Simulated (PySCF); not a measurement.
NICS in isomers of C5H7ClN2Si.

NICS = −σ at a ghost point: NICS(0) at the centroid of the ring atoms, NICS(1) 1 Å to either side along the normal of their mean plane, zz for the tensor component along that normal. Level: GIAO PBE0/pcSseg-1 (PySCF, non-relativistic, gas phase) on the GFN2-xTB geometries, one conformer each. Atom numbers follow the mapped SMILES.

**Question.** Order these rings by mean NICS(1)zz, lowest (most negative) first (ppm).
A. ring C4–C5–N6–C7–C8–N9 in `[Cl:1][CH2:2][SiH2:3][c:4]1[cH:5][n:6][cH:7][cH:8][n:9]1`
B. ring C3–C4–C5–C6–N8–C9 in `[SiH3:1][NH:2][c:3]1[cH:4][cH:5][c:6]([Cl:7])[n:8][cH:9]1`
C. ring C3–C4–N6–C7–N8 in `[CH2:1]=[CH:2][c:3]1[c:4]([Cl:5])[n:6][cH:7][n:8]1[SiH3:9]`

**Answer.** A (-27.9), C (-25.1), B (-24.0).

```
              SMILES                                                 ring  NICS(0)  NICS(1)  NICS(1)zz  HOMA  rms pucker (Å)  ring atoms with four or more neighbours
   ClC[SiH2]c1cnccn1  6-membered ring with 2 N; formal bonds all aromatic     -5.2    -11.1      -27.9  0.99            0.00                                        0
C=Cc1c(Cl)ncn1[SiH3]  5-membered ring with 2 N; formal bonds all aromatic    -11.4    -10.1      -25.1  0.90            0.00                                        0
 [SiH3]Nc1ccc(Cl)nc1    6-membered ring with N; formal bonds all aromatic     -8.0    -10.2      -24.0  0.98            0.00                                        0
```

NICS(0) gives another order. The isotropic NICS(1) gives another order. HOMA uses Krygowski's 1993 parameters. NICS(1) and NICS(1)zz are means over the two faces.

Time and hardware: 3 timed runs behind this (PBE0/pcSseg-1 NMR shielding; inputs of 16 atoms) took 35 to 79 s of wall time each, on one thread of Arm Neoverse N1 or Arm Neoverse V1. The machines were shared with other jobs.
